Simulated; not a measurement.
The rutherfordium ion Rf4+, [Rn] 5f14. Method: non-relativistic Kohn-Sham, exchange-only LDA, spin-polarised, spherical densities, point nucleus; computed with a radial shooting solver on a logarithmic mesh with Libxc functionals. Every spin shell is full or empty, so the densities are truly spherical. Functionals are evaluated on that one density, not self-consistently. Rank these exchange functionals by their error against the exact value of the orbitals, and give that value: LDA, revPBE, PW86, SOGGA, B86b, G96, APBE, revTPSS, SCAN, r2SCAN, MS2, Tao-Mo, TASK.

Answer. Exact: -526.927 hartree. From best to worst, with 100 (|E| - |E exact|)/|E exact| (equal figures are ties): SCAN 0.00, B86b -0.01, APBE +0.21, r2SCAN -0.23, revPBE -0.24, PW86 -0.46, G96 +0.50, MS2 -0.67, Tao-Mo -0.81, revTPSS -0.86, SOGGA -1.60, TASK -1.61, LDA -3.35.

Run time: the run behind this needed 0.47 s (wall time) on one thread (processor not recorded).
